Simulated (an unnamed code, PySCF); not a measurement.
Pair of molecules: GeH4 (SMILES [GeH4]) (first 5 atoms) with CH4S (SMILES CS); geometry from B3LYP-D3(BJ)/def2-TZVP.
(charge 0, multiplicity 1):
```xyz
11

Ge    -0.00003     0.13432     0.16205
H     -1.52394     0.28526     0.22581
H      0.41839    -1.23619     0.71576
H      0.68099     1.24488     0.97313
H      0.45959     0.23236    -1.30489
C      1.05853    -0.29820     3.99155
S     -0.75247    -0.22582     3.80856
H      1.52855    -0.69742     3.09514
H      1.38948     0.72918     4.13302
H      1.34382    -0.88383     4.86276
H     -0.95362    -1.54037     3.62257
```

Monomers are frozen at their geometry in the pair; levels with a basis set take the counterpoise correction.

Correlated levels freeze the cores. Filled d and f shells under p-block atoms count as core. CBS(a, b) extrapolates the correlation energy as X⁻³ and adds the Hartree–Fock energy of set b.

The values were computed with the unnamed code; PySCF for the dispersion terms. Each number belongs to the level named beside it.

The comparison value is -1.97 kcal/mol (MP2/CBS(def2-TZVPPD, def2-QZVPPD) + ΔCCSD(T)/def2-SVPD). It is a level with limits of its own, not the exact answer.

**Question.** Order these levels by how close they come to the comparison value for the interaction energy, closest first: revPBE-D4/def2-TZVPPD, SVWN5/def2-TZVPPD, B3LYP-D3(BJ)/def2-TZVPPD. Give each level's value less the comparison value.

**Answer.** revPBE-D4/def2-TZVPPD (0.01 kcal/mol), B3LYP-D3(BJ)/def2-TZVPPD (-0.22 kcal/mol), SVWN5/def2-TZVPPD (-1.19 kcal/mol)
